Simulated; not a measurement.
Results of a calculation; reference values are marked as such.
Question: Coulomb parameter of the 5d shell of the tungsten ion W+ in the model configuration [Xe] 4f14 5d4 6s1, as a second difference U = [E(n + 1) + E(n - 1) - 2 E(n)] / (1)^2 with all orbitals relaxed. "Bare": the charge of the atom changes with n. "Screened": the 6s shell takes up the change at fixed total charge, which measures U(5d,5d) + U(6s,6s) - 2 U(5d,6s). Level of theory: Dirac Kohn-Sham, LDA (Slater exchange, Perdew-Wang correlation), spin-unpolarised, spherical densities, finite nucleus; open shells are shared between the two j in proportion to 2j + 1; Fermi nuclear charge, rms radius 5.3658 fm (a radial shooting solver on a logarithmic mesh with Libxc functionals). Estimate both.

Answer: U(bare) = 9.404 eV, U(screened by 6s) = 0.777 eV.

Time and hardware: 5 timed runs behind this took 0.22 to 0.24 s of wall time each (median 0.23 s), on one thread (processor not recorded).
